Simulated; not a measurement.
# Nudged elastic band run: CH4NSb

Input file:

```yaml
crystal:
  periodic: [false, false, false]
  atoms:
    - { symbol: C, position_ang: [-0.896099, -0.529056, -0.775643] }
    - { symbol: "N", position_ang: [-0.71787, -0.502082, 0.475773] }
    - { symbol: Sb, position_ang: [1.17319, -0.048991, 1.28915] }
    - { symbol: H, position_ang: [-1.89236, -0.809516, -1.172929] }
    - { symbol: H, position_ang: [-0.138037, -0.285308, -1.551739] }
    - { symbol: H, position_ang: [0.632587, 1.481129, 1.871755] }
    - { symbol: H, position_ang: [1.838589, 0.693824, -0.136367] }
basis:
  gaussian: { orbitals: def2-SVP }
hamiltonian:
  xc: b3lyp
  dispersion: d4
neb:
  order_check: false
  images: 7
  f_tol: 0.05
  max_iterations: 54
  initial_path: idpp
  final_atoms:
    - { symbol: C, position_ang: [-0.89518907, -0.52894894, -0.77500435] }
    - { symbol: "N", position_ang: [-0.71734034, -0.50475672, 0.47637975] }
    - { symbol: Sb, position_ang: [1.17329496, -0.04866908, 1.28941907] }
    - { symbol: H, position_ang: [-0.13773377, -0.28159979, -1.55053904] }
    - { symbol: H, position_ang: [-1.89046372, -0.81076176, -1.17373987] }
    - { symbol: H, position_ang: [0.63126716, 1.48124002, 1.87126217] }
    - { symbol: H, position_ang: [1.83616479, 0.69349627, -0.13777772] }
```

Command:

```bash
$ dft run input.yaml --threads 1 --pin off --max-ram 2048MiB --backend cpu --events-out ev --progress --plain --runs-dir out
```

Output, in part (warnings, iteration lines, the closing report on the highest movable image, with atoms numbered from 0):

```
NEB end point (image 0): max|allowed force component| = 8.373e-3 eV/Å (the criterion of neb.relax_end_points is 1.000e-2)
NEB end point (image 8): max|allowed force component| = 4.939e-3 eV/Å (the criterion of neb.relax_end_points is 1.000e-2)
NEB iter   1: max|band force component| = 1.853e0 eV/Å  barrier→ = 1.4444 eV  barrier← = 1.4444 eV  Δτ_max = 0.2000 Å  (244 SCF iters)
NEB iter   2: max|band force component| = 1.439e0 eV/Å  barrier→ = 1.1156 eV  barrier← = 1.1156 eV  Δτ_max = 0.2000 Å  (211 SCF iters)
NEB iter   3: max|band force component| = 2.132e0 eV/Å  barrier→ = 0.9575 eV  barrier← = 0.9575 eV  Δτ_max = 0.1022 Å  (209 SCF iters)
NEB iter   4: max|band force component| = 9.973e-1 eV/Å  barrier→ = 0.8765 eV  barrier← = 0.8765 eV  Δτ_max = 0.2000 Å  (208 SCF iters)
NEB iter   5: max|band force component| = 8.310e-1 eV/Å  barrier→ = 0.7587 eV  barrier← = 0.7587 eV  Δτ_max = 0.2000 Å  (215 SCF iters)
NEB iter   6: max|band force component| = 1.142e0 eV/Å  barrier→ = 0.7089 eV  barrier← = 0.7089 eV  Δτ_max = 0.1001 Å  (208 SCF iters)
NEB iter   7: max|band force component| = 1.130e0 eV/Å  barrier→ = 0.6483 eV  barrier← = 0.6483 eV  Δτ_max = 0.1001 Å  (208 SCF iters)
NEB iter   8: max|band force component| = 1.097e0 eV/Å  barrier→ = 0.5712 eV  barrier← = 0.5712 eV  Δτ_max = 0.1010 Å  (209 SCF iters)
NEB iter   9: max|band force component| = 5.469e-1 eV/Å  barrier→ = 0.4991 eV  barrier← = 0.4991 eV  Δτ_max = 0.1015 Å  (213 SCF iters)
NEB iter  10: max|band force component| = 1.237e0 eV/Å  barrier→ = 0.5394 eV  barrier← = 0.5394 eV  Δτ_max = 0.0506 Å  (212 SCF iters)
NEB iter  11: max|band force component| = 8.566e-1 eV/Å  barrier→ = 0.5292 eV  barrier← = 0.5292 eV  Δτ_max = 0.0503 Å  (211 SCF iters)
NEB iter  12: max|band force component| = 7.077e-1 eV/Å  barrier→ = 0.5337 eV  barrier← = 0.5338 eV  Δτ_max = 0.0500 Å  (213 SCF iters)
NEB iter  13: max|band force component| = 4.130e-1 eV/Å  barrier→ = 0.5471 eV  barrier← = 0.5471 eV  CI = image 3  Δτ_max = 0.0500 Å  (198 SCF iters)
NEB iter  14: max|band force component| = 3.863e-1 eV/Å  barrier→ = 0.5416 eV  barrier← = 0.5416 eV  CI = image 3  Δτ_max = 0.1000 Å  (206 SCF iters)
NEB iter  15: max|band force component| = 2.501e-1 eV/Å  barrier→ = 0.5274 eV  barrier← = 0.5274 eV  CI = image 3  Δτ_max = 0.1995 Å  (214 SCF iters)
NEB iter  16: max|band force component| = 3.914e-1 eV/Å  barrier→ = 0.5282 eV  barrier← = 0.5282 eV  CI = image 3  Δτ_max = 0.0997 Å  (216 SCF iters)
NEB iter  17: max|band force component| = 6.466e-1 eV/Å  barrier→ = 0.5724 eV  barrier← = 0.5724 eV  CI = image 3  Δτ_max = 0.0500 Å  (200 SCF iters)
NEB iter  18: max|band force component| = 3.049e-1 eV/Å  barrier→ = 0.5407 eV  barrier← = 0.5407 eV  CI = image 3  Δτ_max = 0.0998 Å  (208 SCF iters)
NEB iter  19: max|band force component| = 3.480e-1 eV/Å  barrier→ = 0.5537 eV  barrier← = 0.5537 eV  CI = image 3  Δτ_max = 0.0499 Å  (200 SCF iters)
NEB iter  20: max|band force component| = 2.916e-1 eV/Å  barrier→ = 0.5584 eV  barrier← = 0.5584 eV  CI = image 3  Δτ_max = 0.0499 Å  (198 SCF iters)
NEB iter  21: max|band force component| = 2.397e-1 eV/Å  barrier→ = 0.5558 eV  barrier← = 0.5558 eV  CI = image 3  Δτ_max = 0.0205 Å  (216 SCF iters)
NEB iter  22: max|band force component| = 1.607e-1 eV/Å  barrier→ = 0.5533 eV  barrier← = 0.5533 eV  CI = image 3  Δτ_max = 0.0246 Å  (189 SCF iters)
NEB iter  23: max|band force component| = 8.450e-2 eV/Å  barrier→ = 0.5525 eV  barrier← = 0.5526 eV  CI = image 3  Δτ_max = 0.0140 Å  (206 SCF iters)
NEB iter  24: max|band force component| = 8.834e-2 eV/Å  barrier→ = 0.5524 eV  barrier← = 0.5524 eV  CI = image 3  Δτ_max = 0.0070 Å  (179 SCF iters)
NEB iter  25: max|band force component| = 3.369e-2 eV/Å  barrier→ = 0.5521 eV  barrier← = 0.5521 eV  CI = image 3  Δτ_max = 0.0000 Å  (345 SCF iters)
Total energy: -9128.20803041 eV, -335.4554577959 hartree
Atom 0 at    -0.826419    -0.903458    -0.880683 Å, force     0.021360     0.014917     0.033734 eV/Å
Atom 1 at    -0.096716    -0.337071    -0.041508 Å, force    -0.015767     0.012868    -0.029796 eV/Å
Atom 2 at     1.096151     0.403088     1.373783 Å, force     0.007649    -0.021088     0.027150 eV/Å
Atom 3 at    -1.928493    -1.023115    -0.747753 Å, force    -0.013873    -0.013593    -0.008531 eV/Å
Atom 4 at    -0.439979    -1.328894    -1.837964 Å, force    -0.004193    -0.008669    -0.011154 eV/Å
Atom 5 at     0.125564     1.783555     1.791638 Å, force     0.003854     0.004348    -0.007792 eV/Å
Atom 6 at     2.069893     1.405895     0.342488 Å, force     0.000970     0.011216    -0.003611 eV/Å
Dipole moment:     0.067885    -0.050377     0.101341 e Å
```

The forces met the threshold. The profile has 2 maxima (images 3, 6) with wells between them (image 5): this band takes more than one step, which may be the mechanism or a detour left from its start path. A vibrational analysis at the climbing image gives one clearly imaginary mode, 296i cm⁻¹: a first-order saddle point.

Final band (atoms are numbered from 1 in the order of the input):

```json
{"image": "0", "path coordinate (Å)": "0.00", "energy (eV)": "0.00", "angle C1–N2–Sb3 (°)": "121"}
{"image": "1", "path coordinate (Å)": "0.62", "energy (eV)": "0.04", "angle C1–N2–Sb3 (°)": "126"}
{"image": "2", "path coordinate (Å)": "1.25", "energy (eV)": "0.26", "angle C1–N2–Sb3 (°)": "145"}
{"image": "3", "path coordinate (Å)": "1.87", "energy (eV)": "0.55", "angle C1–N2–Sb3 (°)": "175"}
{"image": "4", "path coordinate (Å)": "2.78", "energy (eV)": "0.12", "angle C1–N2–Sb3 (°)": "134"}
{"image": "5", "path coordinate (Å)": "3.69", "energy (eV)": "0.00", "angle C1–N2–Sb3 (°)": "121"}
{"image": "6", "path coordinate (Å)": "4.60", "energy (eV)": "0.06", "angle C1–N2–Sb3 (°)": "120"}
{"image": "7", "path coordinate (Å)": "5.51", "energy (eV)": "0.06", "angle C1–N2–Sb3 (°)": "120"}
{"image": "8", "path coordinate (Å)": "6.41", "energy (eV)": "0.00", "angle C1–N2–Sb3 (°)": "121"}
```

The run took 8.6 min on 1 thread of Arm Neoverse V1 (shared host), peak memory 0.17 GiB.
